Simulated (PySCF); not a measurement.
A series of related molecules.

All values: PBE0/pcSseg-1 (PySCF) at GFN2-xTB geometries, gas phase, one conformer each.

Problem. Rank by the lowest Hirshfeld charge on any atom, lowest value first.
A. `C[C@@]1(F)C[C@@H](F)CC[SiH2]1`
B. `F[C@@H]1CCC[C@@](F)([SiH3])C1`
C. `C1[SiH2]C[C@H](C[C@@](F)(C)C1)F`
D. `C[C@@]1(F)C[C@H](F)CCCO1`
E. `C[C@@]1(F)CCC[Si@H](F)C1`

Solution. E (-0.212 e), C (-0.172 e), A (-0.156 e), D (-0.133 e), B (-0.121 e).

Problem. Rank by the highest IAO charge on any atom, lowest value first.
A. `C[C@@]1(F)CCC[Si@H](F)C1`
B. `C[C@@]1(F)C[C@H](F)CCCO1`
C. `F[C@@H]1CCC[C@@](F)([SiH3])C1`
D. `F[C@]1(C[C@H](F)C[SiH2]CC1)C`
E. `C[C@@]1(F)CCC[C@H](F)C1`

Solution. E (+0.322 e), B (+0.482 e), C (+0.576 e), D (+0.745 e), A (+1.210 e).

Problem. Rank by HOMO energy, lowest first.
A. `[C@@H]1(C[C@@](OCCC1)(C)F)F`
B. `C[C@@]1(F)CCC=C(F)C1`
C. `C[C@@]1(F)CCC[C@H](F)C1`
D. `C[C@@]1(F)C[C@@H](F)CC[SiH2]1`
E. `C1C[Si@H](F)C[C@](C1)(C)F`
F. `C1[C@H](F)C[SiH2]CC[C@@]1(C)F`

Solution. C (-8.75 eV), F (-8.49 eV), E (-8.36 eV), A (-8.21 eV), D (-7.93 eV), B (-7.17 eV).

All values together:

| SMILES | change | formula | μ (D) | HOMO (eV) | LUMO (eV) | lowest IAO charge (e) | highest IAO charge (e) | lowest Hirshfeld charge (e) | highest Hirshfeld charge (e) |
| --- | --- | --- | --- | --- | --- | --- | --- | --- | --- |
| C[C@@]1(F)CCC[C@H](F)C1 | parent | C7H12F2 | 2.39 | -8.75 | 1.13 | -0.435 (C) | +0.322 (C) | -0.128 (C) | +0.111 (C) |
| C[C@@]1(F)CC[SiH2]C[C@@H](F)C1 | SiH2 inserted into a C-C bond | C7H14F2Si | 2.55 | -8.49 | 0.73 | -0.561 (C) | +0.745 (Si) | -0.172 (C) | +0.345 (Si) |
| C[C@@]1(F)C[C@@H](F)CC[SiH2]1 | C replaced by Si | C6H12F2Si | 2.13 | -7.93 | 0.76 | -0.540 (C) | +0.730 (Si) | -0.156 (C) | +0.330 (Si) |
| F[C@@H]1CCC[C@@](F)([SiH3])C1 | C replaced by Si | C6H12F2Si | 2.22 | -8.27 | 0.47 | -0.338 (F) | +0.576 (Si) | -0.121 (F) | +0.303 (Si) |
| C[C@@]1(F)C[C@H](F)CCCO1 | O inserted into a C-C bond | C7H12F2O | 1.51 | -8.21 | 1.37 | -0.434 (C) | +0.482 (C) | -0.133 (C/F) | +0.172 (C) |
| C[C@@]1(F)CCC=C(F)C1 | C-C bond made double | C7H10F2 | 1.79 | -7.17 | 0.51 | -0.437 (C) | +0.328 (C) | -0.129 (C) | +0.113 (C) |
| C[C@@]1(F)CCC[Si@H](F)C1 | C replaced by Si | C6H12F2Si | 2.31 | -8.36 | 0.43 | -0.587 (C) | +1.210 (Si) | -0.212 (F) | +0.445 (Si) |

Conformers: `[CH3:1][C@@:2]1([F:3])[CH2:4][CH2:5][CH2:6][C@H:7]([F:8])[CH2:9]1` with C1–C2–C4–C5 74°, C2–C4–C5–C6 56°, C4–C5–C6–C7 -58°, C5–C6–C7–F8 178°; `[CH3:1][C@@:2]1([F:3])[CH2:4][CH2:5][SiH2:6][CH2:7][C@@H:8]([F:9])[CH2:10]1` with C1–C2–C4–C5 -174°, C2–C4–C5–Si6 -77°, C4–C5–Si6–C7 69°, C5–Si6–C7–C8 -10°; `[CH3:1][C@@:2]1([F:3])[CH2:4][C@@H:5]([F:6])[CH2:7][CH2:8][SiH2:9]1` with C1–C2–C4–C5 -176°, C2–C4–C5–F6 172°, C4–C5–C7–C8 70°, C5–C7–C8–Si9 -58°; `[F:1][C@@H:2]1[CH2:3][CH2:4][CH2:5][C@@:6]([F:7])([SiH3:8])[CH2:9]1` with F1–C2–C3–C4 -178°, C2–C3–C4–C5 57°, C3–C4–C5–C6 -58°, C4–C5–C6–F7 171°; `[CH3:1][C@@:2]1([F:3])[CH2:4][C@H:5]([F:6])[CH2:7][CH2:8][CH2:9][O:10]1` with C1–C2–C4–C5 91°, C2–C4–C5–F6 -154°, C4–C5–C7–C8 -75°, C5–C7–C8–C9 54°; `[CH3:1][C@@:2]1([F:3])[CH2:4][CH2:5][CH:6]=[C:7]([F:8])[CH2:9]1` with C1–C2–C4–C5 64°, C2–C4–C5–C6 45°, C4–C5–C6–C7 -14°, C6–C7–C9–C2 -16°; `[CH3:1][C@@:2]1([F:3])[CH2:4][CH2:5][CH2:6][Si@H:7]([F:8])[CH2:9]1` with C1–C2–C4–C5 60°, C2–C4–C5–C6 68°, C4–C5–C6–Si7 -53°, C5–C6–Si7–F8 156°.

Problem. Give the shifts from the parent, `C[C@@]1(F)CCC[C@H](F)C1`.

Solution. 
| SMILES | change in μ (D) | change in HOMO (eV) | change in LUMO (eV) |
| --- | --- | --- | --- |
| C[C@@]1(F)CC[SiH2]C[C@@H](F)C1 | +0.16 | +0.26 | -0.40 |
| C[C@@]1(F)C[C@@H](F)CC[SiH2]1 | -0.26 | +0.82 | -0.37 |
| F[C@@H]1CCC[C@@](F)([SiH3])C1 | -0.17 | +0.48 | -0.66 |
| C[C@@]1(F)C[C@H](F)CCCO1 | -0.88 | +0.54 | +0.24 |
| C[C@@]1(F)CCC=C(F)C1 | -0.60 | +1.58 | -0.62 |
| C[C@@]1(F)CCC[Si@H](F)C1 | -0.08 | +0.39 | -0.70 |

Cost: 7 timed runs behind this (PBE0/pcSseg-1 NMR shielding; inputs of 19 to 24 atoms) needed 43 s to 2.3 min of wall time each (median 54 s), on one thread of Arm Neoverse N1 or Arm Neoverse V1. The hosts were shared, so the times are rough.
